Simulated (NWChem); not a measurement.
Species: AlH$_{4}$OF; SMILES of its parts O.[AlH2][F]

```xyz
7

Al     0.6919    -0.2164     0.0369
H      1.4507    -0.3227     1.4251
H      1.4313     0.0449    -1.3524
F     -0.7703    -1.0812    -0.0669
O     -0.4366     1.4502     0.1347
H     -1.3158     1.0369     0.0806
H     -0.3616     2.0484    -0.6210
```
Atoms are numbered in this order, from 1.

Computed with NWChem. Pople sets run with spherical d functions. Structure relaxed at the PBE0/def2-SVP level. Core excitations by TDA in a window of 1s orbitals, non-relativistic and unshifted: absolute energies depend strongly on the exact-exchange share.

For level F K edge, B3LYP/def2-TZVP:

| Item | Result |
|---|---|
| first 1s excitation (eV) | 668.0 |
| dipole oscillator strength of the first | 0.0034 |
| first state with f > 0.002 (eV) | 668.0 |
| dipole oscillator strength of that state | 0.0034 |

Question: How do the values read with level F K edge, BHandHLYP/6-311G** instead?

Answer: The first 1s excitation (eV) is 683.6 and the dipole oscillator strength of the first is 0.0072. The first state with f > 0.002 (eV) is 683.6 and the dipole oscillator strength of that state is 0.0072.
